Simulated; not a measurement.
**A barrier at the coupled-cluster level**

Start structure (GeH₂Cl₂O, closed shell), relaxed at PBE0-D4/def2-TZVP:

```csv
atom,x (Å),y (Å),z (Å)
Ge1,-0.4732,-1.3176,0.0872
Cl2,1.7620,-1.2383,-0.0668
Cl3,-1.0083,-0.3620,-1.8692
H4,-0.6065,1.2753,0.0860
O5,-0.3172,0.7626,0.8556
H6,0.6432,0.8801,0.9074
```

The step: GeH₂Cl₂O ([OH2][Ge]([Cl])[Cl]) → GeHClO ([OH][Ge][Cl]) + HCl; bonds formed: Cl3–H4; dative contacts that become bonds: Ge1–O5; bonds broken: Ge1–Cl3, H4–O5. Program: an electronic-structure code. Basis: def2-TZVPP and def2-QZVPP. Cores are frozen in the correlated methods. Filled d shells of the heavier atoms are correlated. The def2 sets are not built for correlating such inner shells, so the correlated values are less sure here. Extrapolation: Hartree–Fock as exp(−7.88 √X), correlation as X^−2.97. Energies below are by CCSD(T) at an estimated basis limit (MP2 extrapolated from triple and quadruple zeta, plus CCSD(T) − MP2 in triple zeta).

Task: What are the electronic barrier and the energy of the step, from the start structure to the end structure? (An estimate is asked for; the value comes from the calculation.)

Result: The calculation gives: Barrier 20.90 kcal/mol; step energy 15.13 kcal/mol (uphill); reverse barrier, their difference, 5.77 kcal/mol. Barrier and step energy count from the start structure, the reverse barrier from the end structure.

The saddle point: One imaginary mode of 335i cm⁻¹.
| pair | start (Å) | saddle (Å) | end (Å) |
| --- | --- | --- | --- |
| Ge1–O5 | 2.22 | 1.88 | 1.79 |
| Cl3–H4 | 2.58 | 1.40 | 1.30 |
| Ge1–Cl3 | 2.24 | 2.76 | 4.39 |
| H4–O5 | 0.97 | 1.46 | 1.83 |

Zero-point energy (harmonic, PBE0-D4): ZPE is 17.14 kcal/mol at the start and 14.14 kcal/mol at the saddle, so the barrier goes from 20.90 to 17.89 kcal/mol.

First-order rate constant out of the start structure at 898 K by transition-state theory, with harmonic vibrational free energies alone and no tunnelling: ΔA‡ = 21.41 kcal/mol, so k = (kB T/h) exp(−ΔA‡/kB T) ≈ 10^8 s⁻¹ (an order of magnitude at best: rotation, the number of equivalent paths and anharmonicity are left out).

The T1 diagnostic stays at or below 0.013.

Labels in which every atom is bracketed show which atoms are joined, not bond orders.

For scale, one of the runs: CCSD(T)/def2-TZVPP, 191 basis functions (an equivalent command: `dft run in.yaml --threads 4`). Time: 62 s of wall clock on 4 CPU threads; the host was shared. Peak host memory: 2 GiB.
